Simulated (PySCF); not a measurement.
# TDDFT excited states: C3H5F3Se2

C3H5F3Se2.
InChI=1S/C3H5F3Se2/c1-7-8-2-3(4,5)6/h2H2,1H3

Method: TDDFT CAM-B3LYP/def2-SVPD, vertical, gas phase, core orbitals frozen in the response in PySCF. The structure is a single PBE0-D3(BJ)/def2-SVP conformer in the gas phase; no vibrational or solvent corrections. Relativistic effects, spin–orbit coupling among them, are left out although an element past zinc is present. Torsions of this conformer, `[CH3:1][Se:2][Se:3][CH2:4][C:5]([F:6])([F:7])[F:8]`: C1–Se2–Se3–C4 92°, Se2–Se3–C4–C5 84°, Se3–C4–C5–F6 61°.

| state | E (eV) | λ (nm) | f | main configurations (H = HOMO, L = LUMO) |
| --- | --- | --- | --- | --- |
| S1 | 3.97 | 312.7 | 0.0030 | H→L (95%) |
| S2 | 4.20 | 295.0 | 0.0051 | H-1→L (94%) |
| S3 | 5.54 | 223.9 | 0.0024 | H-1→L+1 (67%), H-1→L+2 (13%) |
| S4 | 5.66 | 218.9 | 0.0005 | H→L+2 (38%), H→L+3 (22%), H→L+1 (20%) |
| S5 | 5.95 | 208.5 | 0.0044 | H→L+1 (65%), H→L+2 (11%) |
| S6 | 6.39 | 193.9 | 0.038 | H→L+2 (29%), H→L+3 (24%), H→L+4 (14%) |

The lowest singlet lies at 3.97 eV (313 nm, ultraviolet) and is very weak; its leading configuration is HOMO→LUMO (95%). The most intense listed level is S6 at 6.39 eV (194 nm, f = 0.038), 2.43 eV above S1. It is the last of those listed, so stronger ones may follow. Löwdin shares by element: HOMO selenium 80%, carbon 15% or more; LUMO selenium 86%, carbon 8% or more. The listed states span 2.43 eV, and the widest gap between neighbours is 1.33 eV (S2 to S3). Of the 6 states listed, 1 reaches f = 0.01 and none stays under 0.0005. The oscillator strengths of these states sum to 0.053; summed over the whole spectrum of an exact calculation they would give the number of electrons, 118 (Thomas–Reiche–Kuhn). The window holds the lowest 6 singlets.

The run took 1.7 min of wall time on an Arm Neoverse V2 with one thread, shared host.
